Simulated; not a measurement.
## Nudged elastic band run: C4H12AlF

Input file:

```yaml
crystal:
  periodic: [false, false, false]
  atoms:
    - { symbol: Al, position_ang: [0.011145, -0.154012, 0.18995] }
    - { symbol: C, position_ang: [0.078857, 0.095293, 2.178104] }
    - { symbol: H, position_ang: [-0.806296, -0.341661, 2.64877] }
    - { symbol: H, position_ang: [0.933773, -0.440338, 2.601836] }
    - { symbol: C, position_ang: [0.176772, 1.56837, 2.621343] }
    - { symbol: H, position_ang: [0.213609, 1.674444, 3.702889] }
    - { symbol: H, position_ang: [1.069835, 2.043886, 2.223394] }
    - { symbol: H, position_ang: [-0.676897, 2.145076, 2.273608] }
    - { symbol: C, position_ang: [1.69971, 0.007553, -0.83908] }
    - { symbol: H, position_ang: [1.675583, -0.562201, -1.76712] }
    - { symbol: H, position_ang: [1.889698, 1.043717, -1.121325] }
    - { symbol: H, position_ang: [2.572439, -0.325417, -0.278834] }
    - { symbol: C, position_ang: [-1.730456, 0.070229, -0.733423] }
    - { symbol: H, position_ang: [-2.573473, -0.278294, -0.138333] }
    - { symbol: H, position_ang: [-1.923378, 1.119996, -0.957395] }
    - { symbol: H, position_ang: [-1.767095, -0.457637, -1.68529] }
    - { symbol: F, position_ang: [-0.019495, -2.304232, 0.475281] }
    - { symbol: H, position_ang: [0.016368, -2.474573, 1.379325] }
basis:
  gaussian: { orbitals: "6-31G*" }
hamiltonian:
  xc: hf
neb:
  order_check: false
  images: 5
  f_tol: 0.03
  max_iterations: 60
  initial_path: linear
  final_atoms:
    - { symbol: Al, position_ang: [-0.04033265, -0.54486939, -0.761762] }
    - { symbol: C, position_ang: [0.18407553, -0.3253888, 3.40853769] }
    - { symbol: H, position_ang: [-0.63405062, -0.4270187, 4.11495014] }
    - { symbol: H, position_ang: [1.1128613, -0.38705372, 3.9673004] }
    - { symbol: C, position_ang: [0.08901413, 0.9978809, 2.64920991] }
    - { symbol: H, position_ang: [0.12211574, 1.84804131, 3.32288741] }
    - { symbol: H, position_ang: [0.91519643, 1.11188232, 1.95037066] }
    - { symbol: H, position_ang: [-0.84175641, 1.06618068, 2.09084224] }
    - { symbol: C, position_ang: [1.73076308, 0.07976674, -1.33583152] }
    - { symbol: H, position_ang: [2.14416777, -0.58247247, -2.09631235] }
    - { symbol: H, position_ang: [1.70813141, 1.08104633, -1.75933143] }
    - { symbol: H, position_ang: [2.44205974, 0.08354708, -0.51228673] }
    - { symbol: C, position_ang: [-1.77264266, 0.26623997, -1.20586147] }
    - { symbol: H, position_ang: [-2.51284875, 0.09759292, -0.42754239] }
    - { symbol: H, position_ang: [-1.69983181, 1.33859181, -1.37182276] }
    - { symbol: H, position_ang: [-2.17635401, -0.16758574, -2.12061295] }
    - { symbol: F, position_ang: [-0.07512385, -1.93583199, 0.13057993] }
    - { symbol: H, position_ang: [0.14525463, -1.17035026, 2.73038522] }
```

Launched with:

```bash
$ dft run input.yaml --threads 2 --pin off --max-ram 3072MiB --backend cpu --events-out ev --progress --plain --runs-dir out
```

Output, in part (warnings, iteration lines, the closing report on the highest movable image, with atoms numbered from 0):

```
NEB end point (image 0): max|allowed force component| = 3.089e-3 eV/Å (the criterion of neb.relax_end_points is 1.000e-2)
NEB end point (image 6): max|allowed force component| = 1.629e-2 eV/Å (the criterion of neb.relax_end_points is 1.000e-2)
NEB iter   1: max|band force component| = 7.502e0 eV/Å  barrier→ = 4.1181 eV  barrier← = 6.5633 eV  Δτ_max = 0.2000 Å  (228 SCF iters)
NEB iter   2: max|band force component| = 4.854e0 eV/Å  barrier→ = 2.0379 eV  barrier← = 4.4832 eV  Δτ_max = 0.2000 Å  (150 SCF iters)
NEB iter   3: max|band force component| = 4.117e0 eV/Å  barrier→ = 1.0400 eV  barrier← = 3.4853 eV  Δτ_max = 0.1002 Å  (145 SCF iters)
NEB iter   4: max|band force component| = 2.640e0 eV/Å  barrier→ = 0.7083 eV  barrier← = 3.1536 eV  Δτ_max = 0.2000 Å  (148 SCF iters)
NEB iter   5: max|band force component| = 2.066e0 eV/Å  barrier→ = 0.6845 eV  barrier← = 3.1298 eV  Δτ_max = 0.1996 Å  (146 SCF iters)
NEB iter   6: max|band force component| = 6.511e-1 eV/Å  barrier→ = 0.5877 eV  barrier← = 3.0330 eV  Δτ_max = 0.0743 Å  (147 SCF iters)
NEB iter   7: max|band force component| = 3.799e-1 eV/Å  barrier→ = 0.5707 eV  barrier← = 3.0160 eV  CI = image 2  Δτ_max = 0.1427 Å  (148 SCF iters)
NEB iter   8: max|band force component| = 3.367e-1 eV/Å  barrier→ = 0.5433 eV  barrier← = 2.9886 eV  CI = image 2  Δτ_max = 0.0430 Å  (142 SCF iters)
NEB iter   9: max|band force component| = 9.822e-2 eV/Å  barrier→ = 0.5392 eV  barrier← = 2.9845 eV  CI = image 2  Δτ_max = 0.0505 Å  (145 SCF iters)
NEB iter  10: max|band force component| = 2.249e-2 eV/Å  barrier→ = 0.5381 eV  barrier← = 2.9834 eV  CI = image 2  Δτ_max = 0.0000 Å  (305 SCF iters)
Total energy: -13599.74700491 eV, -499.7814841908 hartree
Atom 0 at     0.010852    -0.284639     0.056626 Å, force     0.000160     0.007070    -0.004130 eV/Å
Atom 1 at     0.068293    -0.382285     2.214292 Å, force    -0.000967     0.013237     0.004740 eV/Å
Atom 2 at    -0.808005    -0.723123     2.765320 Å, force     0.000588    -0.004814     0.003735 eV/Å
Atom 3 at     0.934042    -0.800394     2.727677 Å, force    -0.000839    -0.004231     0.004084 eV/Å
Atom 4 at     0.141517     1.158653     2.398693 Å, force     0.003025     0.010757     0.009112 eV/Å
Atom 5 at     0.175227     1.414431     3.452771 Å, force    -0.000883    -0.001559    -0.006437 eV/Å
Atom 6 at     1.029811     1.584484     1.940548 Å, force     0.001217    -0.006982    -0.000622 eV/Å
Atom 7 at    -0.723959     1.663414     1.978139 Å, force    -0.001010    -0.005557    -0.000551 eV/Å
Atom 8 at     1.753128     0.182362    -0.735694 Å, force     0.001737     0.007490     0.012857 eV/Å
Atom 9 at     1.902209    -0.321363    -1.689817 Å, force    -0.003813    -0.002245    -0.006088 eV/Å
Atom 10 at     1.843937     1.249759    -0.930441 Å, force    -0.000564    -0.001972    -0.003494 eV/Å
Atom 11 at     2.586746    -0.099102    -0.094956 Å, force    -0.000583    -0.003023    -0.005743 eV/Å
Atom 12 at    -1.738601     0.305469    -0.631002 Å, force    -0.001363     0.007522     0.013937 eV/Å
Atom 13 at    -2.543607     0.122956     0.078480 Å, force    -0.000069    -0.004189    -0.006573 eV/Å
Atom 14 at    -1.751292     1.368768    -0.864841 Å, force    -0.000516    -0.001987    -0.002674 eV/Å
Atom 15 at    -2.000816    -0.218054    -1.549409 Å, force     0.004359    -0.002484    -0.007056 eV/Å
Atom 16 at    -0.042617    -2.160204     0.365111 Å, force    -0.000262    -0.008565     0.004927 eV/Å
Atom 17 at     0.003833    -1.630932     1.292203 Å, force    -0.000216     0.001530    -0.010026 eV/Å
Dipole moment:     0.009927     0.082390     0.220745 e Å
```

The run converged. Neighbouring images differ by up to 2.5 eV, so the band resolves the path poorly. The order of the stationary point at the top wasn't checked. Another band between the same ends, with other settings, climbed to 0.02 eV only, so this may not be the lowest route. The orbitals stay closed-shell, which can raise the energy where a bond breaks towards radicals; this wasn't checked here.

Final band (atoms are numbered from 1 in the order of the input):

```csv
image,path coordinate (Å),energy (kcal/mol),Al1–C2 (Å),F17–H18 (Å),C2–H18 (Å)
0,0.00,0.0,2.00,0.92,2.69
1,0.86,2.2,2.01,0.93,2.27
2,1.72,12.4,2.16,1.07,1.55
3,2.75,-45.8,2.80,1.97,1.09
4,3.78,-55.0,3.50,2.54,1.09
5,4.81,-56.1,3.90,2.68,1.09
6,5.83,-56.4,4.18,2.72,1.08
```

Run time: 3.9 min on 2 threads of AMD EPYC 7R43 64-Core Processor (Zen 3) (shared host), peak memory 0.3 GiB.
